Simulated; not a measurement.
Ds, configuration [Hg] 5f14 6p5.5 6d9 7s1 7p0.5 (fractional occupations, a model configuration). All-electron calculation, scalar-relativistic Kohn-Sham, PBE, spin-unpolarised, spherical densities, finite nucleus; Fermi nuclear charge, rms radius 6.05 fm (estimated from 0.836 A^(1/3) + 0.57 fm). Program: a radial shooting solver on a logarithmic mesh with Libxc functionals.

Normalised radial functions P(r) = r R(r), r in bohr:

r	6s	5f
0.001053	0.1427	0.0000
0.001473	0.1633	0.0000
0.002045	0.1804	0.0000
0.002862	0.1901	0.0000
0.004005	0.1848	0.0000
0.00556	0.1560	0.0001
0.00778	0.0925	0.0002
0.01089	-0.0097	0.0007
0.01511	-0.1348	0.0022
0.02115	-0.2451	0.0068
0.02959	-0.2566	0.0202
0.04108	-0.0980	0.0542
0.05749	0.2001	0.1350
0.08044	0.3750	0.2932
0.1117	0.1194	0.5201
0.1563	-0.4055	0.7144
0.2187	-0.3824	0.6168
0.3035	0.3809	0.0530
0.4248	0.6642	-0.7814
0.5897	-0.2829	-1.2671
0.8251	-1.1976	-1.1173
1.155	-1.0094	-0.6302
1.603	-0.4047	-0.2403
2.243	-0.0764	-0.0571
3.139	-0.0061	-0.0078
4.357	-0.0002	-0.0006
6.097	0.0000	0.0000
8.532	0.0000	0.0000
11.84	0.0000	0.0000
16.57	0.0000	0.0000

6s: eigenvalue -121.12 eV, 5 radial nodes at r = 0.0106, 0.0463, 0.121, 0.262, 0.546 bohr, <r> = 0.973 bohr, 90 % of the charge inside 1.37 bohr. 5f: eigenvalue -58.964 eV, 1 radial node at r = 0.310 bohr, <r> = 0.751 bohr, 90 % of the charge inside 1.14 bohr.

Timing: the calculation behind this took 0.27 s of wall time on one thread (processor not recorded).
